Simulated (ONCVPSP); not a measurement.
## What one change does to a pseudopotential (No (Z = 102), ONCV)

```json
{
  "Element": "nobelium (No)",
  "Generator": "ONCVPSP 4.0.1",
  "Type": "optimised norm-conserving Vanderbilt (ONCV)",
  "Functional": "Wu-Cohen",
  "Relativity": "scalar-relativistic",
  "Frozen core": "[Xe] 4f14",
  "Valence charge": "34",
  "Reference configuration": "5d10 5f14 6s2 6p6 7s1 (charge +1)",
  "Partial waves": "6s+7s: rc 1.90 bohr, ncon 4, nbas 8, qcut 5.5 1/bohr, 3 projectors, debl 3.1 Ha; 6p: rc 1.55 bohr, ncon 4, nbas 7, qcut 5 1/bohr, 1 projector; 5d: rc 1.20 bohr, ncon 4, nbas 9, qcut 10.3 1/bohr, 2 projectors, debl 0.8 Ha; 5f: rc 1.15 bohr, ncon 3, nbas 8, qcut 13.6 1/bohr, 2 projectors, debl 3.2 Ha",
  "Local potential": "polynomial inside 0.90 bohr (lpopt 5, dvloc0 3 Ha)",
  "Core correction": "none"
}
```

In the d channel the program set the typed energies aside and used -5.642, 0.250 Ha.

All-electron outer shells of the reference configuration (Wu-Cohen, scalar-relativistic, ld1.x):

```json
{"shell": "5d", "level (eV)": "-153.52", "outermost node (bohr)": "0.36", "outermost maximum (bohr)": "0.65"}
{"shell": "6s", "level (eV)": "-71.14", "outermost node (bohr)": "0.64", "outermost maximum (bohr)": "1.09"}
{"shell": "6p", "level (eV)": "-32.72", "outermost node (bohr)": "0.73", "outermost maximum (bohr)": "1.35"}
{"shell": "5f", "level (eV)": "-12.83", "outermost node (bohr)": "0.36", "outermost maximum (bohr)": "0.79"}
{"shell": "7s", "level (eV)": "-9.72", "outermost node (bohr)": "1.44", "outermost maximum (bohr)": "2.89"}
```

Change: all radii scaled by about 1.03 (s 1.96, p 1.60, d 1.24, f 1.20 bohr); local potential polynomial inside 0.94 bohr (lpopt 5, dvloc0 3 Ha).

Cutoffs: the cutoffs (Ha) at which the residual kinetic energy of the hardest occupied pseudo-wave falls to 1 and 0.1 mHa per electron; they do not see the model core or the augmentation charge, which bear on the density cutoff. Errors are all-electron minus pseudo energies relative to the spin-unpolarised reference configuration.

How do hardness, ghosts and transferability respond?

The potential gets softer (75 Ha and 191 Ha → 73 Ha and 148 Ha); both files keep a bound ghost (p, s); the errors of the 4 common tests hardly move. A larger radius leaves more room for a smooth pseudo-wave, so fewer plane waves are needed.

```csv
quantity,base,changed
"cutoff, loose",75 Ha,73 Ha
"cutoff, tight",191 Ha,148 Ha
loose cutoff by channel,"s 13 Ha, p 51 Ha, d 53 Ha, f 75 Ha","s 12 Ha, p 47 Ha, d 51 Ha, f 73 Ha"
bound ghosts,"s, p","s, p"
GHOST(+) flags under 300 eV,none,none
"error for 5d10 5f14 6s2 6p6 7s2, meV [ΔE -6.88 eV]",+5.5,+5.5
"error for 5d10 5f14 6s2 6p6 7s0, meV [ΔE 12.79 eV]",-9.1,-9.1
"error for 5d10 5f13 6s2 6p6 7s0, meV [ΔE 41.53 eV]",+38,+36
"error for 5d9 5f14 6s2 6p6 7s2, meV [ΔE 147.08 eV]",-272,-271
```

 A true bound ghost makes a file unfit for plane-wave use even where its test errors are small: the radial tests pick states by their node count and pass the ghost by.

Of two timed runs behind this, the shorter needed 6.7 s of wall time and the longer 6.9 s, on one thread (processor not recorded).
